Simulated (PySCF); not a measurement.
# Radial density of Cm (curium, neutral)

BP86, [Rn] 5f7 6d3, high-spin 11F determinant (an excited configuration). All numbers are calculated (PySCF 2.14, the spin-free X2C one-electron Hamiltonian (Gaussian nucleus), in ANO-RCC-VTZP).

```json
{"r (bohr)": "0.0111", "4πr²ρ (e/bohr)": "133.8", "4πr²(ρα − ρβ)": "0.0001"}
{"r (bohr)": "0.0187", "4πr²ρ (e/bohr)": "125.8", "4πr²(ρα − ρβ)": "0.0006"}
{"r (bohr)": "0.0315", "4πr²ρ (e/bohr)": "179.8", "4πr²(ρα − ρβ)": "0.0045"}
{"r (bohr)": "0.0530", "4πr²ρ (e/bohr)": "169.7", "4πr²(ρα − ρβ)": "0.0305"}
{"r (bohr)": "0.0891", "4πr²ρ (e/bohr)": "167.5", "4πr²(ρα − ρβ)": "0.2028"}
{"r (bohr)": "0.150", "4πr²ρ (e/bohr)": "147.7", "4πr²(ρα − ρβ)": "1.0469"}
{"r (bohr)": "0.252", "4πr²ρ (e/bohr)": "133.2", "4πr²(ρα − ρβ)": "1.5797"}
{"r (bohr)": "0.424", "4πr²ρ (e/bohr)": "66.62", "4πr²(ρα − ρβ)": "0.0664"}
{"r (bohr)": "0.713", "4πr²ρ (e/bohr)": "41.27", "4πr²(ρα − ρβ)": "5.3071"}
{"r (bohr)": "1.20", "4πr²ρ (e/bohr)": "16.55", "4πr²(ρα − ρβ)": "5.5103"}
{"r (bohr)": "2.02", "4πr²ρ (e/bohr)": "5.718", "4πr²(ρα − ρβ)": "2.1791"}
{"r (bohr)": "3.39", "4πr²ρ (e/bohr)": "1.059", "4πr²(ρα − ρβ)": "0.8824"}
{"r (bohr)": "5.71", "4πr²ρ (e/bohr)": "0.1380", "4πr²(ρα − ρβ)": "0.1374"}
{"r (bohr)": "9.60", "4πr²ρ (e/bohr)": "0.002194", "4πr²(ρα − ρβ)": "0.0022"}
```

Densities and radii are taken from the X2C orbitals without a picture-change correction, which distorts them close to the nucleus.

Spin-orbit coupling, absent here, splits the open shell strongly.
